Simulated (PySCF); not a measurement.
PySCF input (BP86/def2-TZVPD):

```python
from pyscf import gto, scf, dft

mol = gto.M(
    atom='''
    C    -0.38439883   -0.12903652   -0.05555439
    O    -0.39962503   -0.10221980    1.12034530
    O     0.64197255    0.18977062   -0.85659836
    H     0.36761280    0.07381259   -1.77664916
    ''',
    basis='def2-tzvpd',
    charge=0,
    spin=1,
    verbose=4,
)

mf = dft.UKS(mol, xc='bp86').density_fit(auxbasis='def2-universal-jkfit')
mf.grids.level = 3
mf.conv_tol = 1e-9
mf.max_cycle = 100
mf.max_memory = 1500
mf.kernel()
if not mf.converged:
    mf = mf.newton()
    mf.kernel(mf.make_rdm1())
for _ in range(2):
    mo, _, stable, _ = mf.stability(return_status=True)
    if stable:
        break
    mf.kernel(mf.make_rdm1(mo, mf.mo_occ))
mf.analyze()
```

End of the output:

```
Extra cycle  E= -189.190721309414  delta_E= 1.81e-11  |g|= 1.05e-05  |ddm|= 9.87e-06
converged SCF energy = -189.190721309414  <S^2> = 0.75213394  2S+1 = 2.0021328
uhf_internal: lowest eigs of H = [0.70699184 0.78437257 0.78977997]
<class 'pyscf.df.df_jk.DFUKS'> wavefunction is stable in the internal stability analysis
**** SCF Summaries ****
Total Energy =                        -189.190721309413675
Nuclear Repulsion Energy =              63.039947127244467
One-electron Energy =                 -383.103192295249187
Two-electron Energy =                  130.872523858591052
Two-electron Coulomb Energy =          153.786532723985346
DFT Exchange-Correlation Energy =      -22.914008865394305
HOMO-LUMO gap [eV] =                     1.602715837642824
**** MO energy ****
                             alpha | beta                alpha | beta
MO #1   energy= -18.8647890815021  | -18.860314962822   occ= 1 | 1
MO #2   energy= -18.8171137958167  | -18.8109262547294  occ= 1 | 1
MO #3   energy= -10.0390600256578  | -10.0303864667077  occ= 1 | 1
MO #4   energy= -1.05841752194536  | -1.04805487102254  occ= 1 | 1
MO #5   energy= -0.995667168388117 | -0.984898059667042 occ= 1 | 1
MO #6   energy= -0.605879844866543 | -0.598262817995622 occ= 1 | 1
MO #7   energy= -0.477311752001594 | -0.453556211684155 occ= 1 | 1
MO #8   energy= -0.445114670885992 | -0.432361160222869 occ= 1 | 1
MO #9   energy= -0.432973225602423 | -0.425095918179137 occ= 1 | 1
MO #10  energy= -0.362244249315648 | -0.33837958186388  occ= 1 | 1
MO #11  energy= -0.32908665681914  | -0.325272480049797 occ= 1 | 1
MO #12  energy= -0.201438576447973 | -0.142539855285264 occ= 1 | 0
MO #13  energy= -0.0555635204332532 | -0.0336722002110747 occ= 0 | 0
MO #14  energy= -0.0278739371391552 | -0.0233918698562065 occ= 0 | 0
MO #15  energy= 0.0353660859122684 | 0.0385037772279388 occ= 0 | 0
MO #16  energy= 0.0458711424537139 | 0.0511323018623243 occ= 0 | 0
MO #17  energy= 0.0527855899709031 | 0.0544463416384492 occ= 0 | 0
MO #18  energy= 0.0830250066251511 | 0.0861924582222443 occ= 0 | 0
MO #19  energy= 0.0924919158533907 | 0.095418621949994  occ= 0 | 0
MO #20  energy= 0.101040221439031  | 0.100358057689339  occ= 0 | 0
MO #21  energy= 0.117855863393196  | 0.120397528224029  occ= 0 | 0
MO #22  energy= 0.13271993026982   | 0.139395777081148  occ= 0 | 0
MO #23  energy= 0.165876995280583  | 0.171615457914124  occ= 0 | 0
MO #24  energy= 0.167146839567131  | 0.172280502252579  occ= 0 | 0
MO #25  energy= 0.216577048712594  | 0.220496797920418  occ= 0 | 0
MO #26  energy= 0.239621428966399  | 0.248895775881296  occ= 0 | 0
MO #27  energy= 0.24653434310384   | 0.251147956681787  occ= 0 | 0
MO #28  energy= 0.24882438551208   | 0.256627986403729  occ= 0 | 0
MO #29  energy= 0.254318976205975  | 0.263801299106124  occ= 0 | 0
MO #30  energy= 0.296712560857964  | 0.305610247001361  occ= 0 | 0
MO #31  energy= 0.309791880784027  | 0.317088179393328  occ= 0 | 0
MO #32  energy= 0.31457936429875   | 0.317287658412488  occ= 0 | 0
MO #33  energy= 0.318410908314248  | 0.322158002209086  occ= 0 | 0
MO #34  energy= 0.337755506619676  | 0.350618426930239  occ= 0 | 0
MO #35  energy= 0.380205202403886  | 0.392164279075342  occ= 0 | 0
MO #36  energy= 0.395638226708479  | 0.402377856223926  occ= 0 | 0
MO #37  energy= 0.41825621264593   | 0.423139503774726  occ= 0 | 0
MO #38  energy= 0.418952674754153  | 0.423195972261114  occ= 0 | 0
MO #39  energy= 0.432743785292626  | 0.436522971111076  occ= 0 | 0
MO #40  energy= 0.435438609345094  | 0.441946473047041  occ= 0 | 0
MO #41  energy= 0.474499390179378  | 0.48132202287994   occ= 0 | 0
MO #42  energy= 0.504064187501555  | 0.509419977902485  occ= 0 | 0
MO #43  energy= 0.537015551957595  | 0.539699651806826  occ= 0 | 0
MO #44  energy= 0.542628118310978  | 0.555472331456404  occ= 0 | 0
MO #45  energy= 0.598978447346074  | 0.607309279540139  occ= 0 | 0
MO #46  energy= 0.632364581516772  | 0.638208069927117  occ= 0 | 0
MO #47  energy= 0.664472388594785  | 0.672608520848264  occ= 0 | 0
MO #48  energy= 0.729881033083344  | 0.735105531515659  occ= 0 | 0
MO #49  energy= 0.737877740946114  | 0.742353695138657  occ= 0 | 0
MO #50  energy= 0.759352510723591  | 0.766790527225172  occ= 0 | 0
MO #51  energy= 0.800708015571763  | 0.807419430522336  occ= 0 | 0
MO #52  energy= 0.813883518372409  | 0.824300765609584  occ= 0 | 0
MO #53  energy= 0.831012209980681  | 0.836895971677383  occ= 0 | 0
MO #54  energy= 0.87125296919303   | 0.895425580032306  occ= 0 | 0
MO #55  energy= 0.906423346129664  | 0.923121118129714  occ= 0 | 0
MO #56  energy= 0.924754365327705  | 0.935641423006506  occ= 0 | 0
MO #57  energy= 1.00585630301447   | 1.01061731058827   occ= 0 | 0
MO #58  energy= 1.02348750834156   | 1.03181326205454   occ= 0 | 0
MO #59  energy= 1.06530486779473   | 1.07315826927144   occ= 0 | 0
MO #60  energy= 1.19390829964857   | 1.21775779172892   occ= 0 | 0
MO #61  energy= 1.22091063749379   | 1.23664967527043   occ= 0 | 0
MO #62  energy= 1.44251353447587   | 1.44905670699825   occ= 0 | 0
MO #63  energy= 1.52909258706158   | 1.55050950637645   occ= 0 | 0
MO #64  energy= 1.54049994102143   | 1.56841358782247   occ= 0 | 0
MO #65  energy= 1.6240406501297    | 1.63551201579721   occ= 0 | 0
MO #66  energy= 1.62971431661672   | 1.63623207378055   occ= 0 | 0
MO #67  energy= 1.68317150543799   | 1.69488365043568   occ= 0 | 0
MO #68  energy= 1.71556968926667   | 1.73854462174105   occ= 0 | 0
MO #69  energy= 1.82169673816014   | 1.82619831929563   occ= 0 | 0
MO #70  energy= 1.84133597538064   | 1.84684368201598   occ= 0 | 0
MO #71  energy= 1.88060395997793   | 1.89291990790911   occ= 0 | 0
MO #72  energy= 1.99480195641356   | 2.00538183335351   occ= 0 | 0
MO #73  energy= 2.0297270458464    | 2.03528209439914   occ= 0 | 0
MO #74  energy= 2.05812261970445   | 2.06949775959635   occ= 0 | 0
MO #75  energy= 2.12342433300619   | 2.13287180856435   occ= 0 | 0
MO #76  energy= 2.24091081550902   | 2.24830743866011   occ= 0 | 0
MO #77  energy= 2.29744840660677   | 2.30847976147599   occ= 0 | 0
MO #78  energy= 2.43179250290178   | 2.44474272757855   occ= 0 | 0
MO #79  energy= 2.604925920545     | 2.61202501512382   occ= 0 | 0
MO #80  energy= 2.61198111220776   | 2.61668662321931   occ= 0 | 0
MO #81  energy= 2.67864475780459   | 2.7038947688548    occ= 0 | 0
MO #82  energy= 2.72956679705205   | 2.75060688904146   occ= 0 | 0
MO #83  energy= 2.74208322728084   | 2.75618227648734   occ= 0 | 0
MO #84  energy= 2.79291371896987   | 2.81285272038303   occ= 0 | 0
MO #85  energy= 2.94596459256058   | 2.95888275636802   occ= 0 | 0
MO #86  energy= 2.98582399700282   | 3.03830560394763   occ= 0 | 0
MO #87  energy= 2.99262067604245   | 3.04266874709662   occ= 0 | 0
MO #88  energy= 3.02323643560459   | 3.05115381193353   occ= 0 | 0
MO #89  energy= 3.07811296526475   | 3.1003353474167    occ= 0 | 0
MO #90  energy= 3.18672376231989   | 3.20911436983192   occ= 0 | 0
MO #91  energy= 3.22255050823698   | 3.23839473756352   occ= 0 | 0
MO #92  energy= 3.29978554213878   | 3.31107535045323   occ= 0 | 0
MO #93  energy= 3.3646333059078    | 3.38266961129892   occ= 0 | 0
MO #94  energy= 3.49598699993421   | 3.50998047684293   occ= 0 | 0
MO #95  energy= 3.58928961006912   | 3.61214076052353   occ= 0 | 0
MO #96  energy= 3.83521072482201   | 3.85217958783097   occ= 0 | 0
MO #97  energy= 4.008255892187     | 4.02810592968848   occ= 0 | 0
MO #98  energy= 4.27558731497024   | 4.28589805804992   occ= 0 | 0
MO #99  energy= 4.51978474070804   | 4.5337091843799    occ= 0 | 0
MO #100 energy= 4.98158998518915   | 4.99615447861847   occ= 0 | 0
MO #101 energy= 5.00662268059523   | 5.02167790089452   occ= 0 | 0
MO #102 energy= 5.06542497997462   | 5.07732321589692   occ= 0 | 0
MO #103 energy= 5.20482863160031   | 5.21197828221655   occ= 0 | 0
MO #104 energy= 5.23500267047486   | 5.24866715513841   occ= 0 | 0
[...]
```
